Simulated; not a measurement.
Reaction (formal exchange of groups at a C–C bond): `CCCCC=O` + `O[SiH]` → `CC[Si]O` + `CCC=O`

Isolated molecules relaxed with PBE0-D4/def2-TZVP; ΔE leaves out vibrations. CCSD(T)/CBS adds triple-zeta CCSD(T) − MP2 to the extrapolated MP2 energy (def2 sets, frozen cores). This one scheme is used for every species. DFT in def2-TZVPP. Each species was taken in one conformer, which may not be the lowest.

Task: Is it downhill or uphill in electronic energy at CCSD(T)/CBS, and by how much? (An estimate is asked.)

Result: the program gave: Downhill: ΔE = -0.38 eV.

Task: What do these levels give: PBE0-D4, B2PLYP, PBE, SCS-MP2/def2-TZVPP, SCS-MP2/def2-QZVPP, HF/CBS(def2)? (An estimate is asked.)

Result: the program gave: PBE0-D4 -0.42, B2PLYP -0.42, PBE -0.47, SCS-MP2/def2-TZVPP -0.35, SCS-MP2/def2-QZVPP -0.37, HF/CBS(def2) -0.35 eV.

Largest T1 diagnostic among the species: 0.016.

Wall-clock times of runs on species here: PBE0-D4/def2-TZVP vibrational analysis (3 runs), 6 to 71 s each. They ran on 4 threads of Arm Neoverse V2. Shared hosts; development build.
